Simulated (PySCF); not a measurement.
**From computed data to an observable: chemical shift, span and skew from a shielding tensor**

Al(H)2(F)(HOMe) (CH6AlFO), SMILES CO.[F][AlH2] (of its parts, which are bonded in the computed structure), neutral, multiplicity 1. Atoms are numbered in the order given.

```xyz
10

Al     0.9937     0.0956     0.5282
H      1.4326    -1.3925     0.8591
H      1.9849     1.2287     0.0105
F     -0.3215     0.6501     1.4441
C     -1.3561    -0.6897    -1.0935
O     -0.0330    -0.1177    -1.1609
H     -2.0198    -0.0527    -0.4927
H     -1.2432    -1.6639    -0.6017
H     -1.7463    -0.8349    -2.1105
H     -0.0316     0.7010    -1.6801
```
Charge 0, spin multiplicity 1.

Coordinates come from a B3LYP-D3(BJ)/def2-SVP optimisation.

GIAO shieldings from PySCF with PBE0/pcSseg-1, non-relativistic, no solvent. The symmetric part of the tensor of F4 has the principal values 303.0, 390.3, 411.8 ppm. The same nucleus in CFCl3 has σ = 167.2 ppm at this level (PySCF, at its B3LYP-D3(BJ)/def2-TZVP geometry).

Task: Work out the isotropic shielding, the ¹⁹F shift against CFCl3, the span and the skew.

Result: 
σ(iso) = (σ11 + σ22 + σ33)/3 = 368.4 ppm. δ = σ(ref) − σ(iso) = 167.2 − (368.4) = -201.2 ppm.
Span Ω = σ33 − σ11 = 108.8 ppm. Skew κ = 3(σ(iso) − σ22)/Ω = -0.60. Tumbling in solution averages the tensor to δ; in a static solid the shielding alone would spread this spin-1/2 line over Ω.
